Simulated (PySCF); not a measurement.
PySCF was given this input:
```python
from pyscf import gto, scf, dft

mol = gto.M(
    atom='''
C     0.68555475    0.02506030   -0.03326015
O    -0.67125356   -0.12186477   -0.00544343
H    -1.09819889    0.73923507   -0.05875489
H     1.12820553    0.97457786    0.20251259
H     1.22669342   -0.88925661    0.09935069
''',
    basis='cc-pvqz',
    spin=1,
    verbose=3,
)

mf = dft.UKS(mol)
mf.xc = 'camb3lyp'
mf = mf.density_fit(auxbasis='def2-universal-jkfit')
mf.kernel()
```

Task: What is the computed Mulliken (on the basis functions themselves) charges in atom order (DF-CAMB3LYP/cc-pVQZ run with PySCF)?

Result: C1 -0.02, O2 -0.33, H3 0.24, H4 0.03, H5 0.08

Task: Estimate the total energy that DF-CAMB3LYP/cc-pVQZ returns for this input.

Result: -115.0699 Eh

Task: What dipole moment does DF-CAMB3LYP/cc-pVQZ give?

Result: 1.51 D

These values belong to the state on which the SCF converged, which isn't shown to be the lowest.

Task: Roughly what does it cost on one core?

Result: around 19 core-seconds (rough).
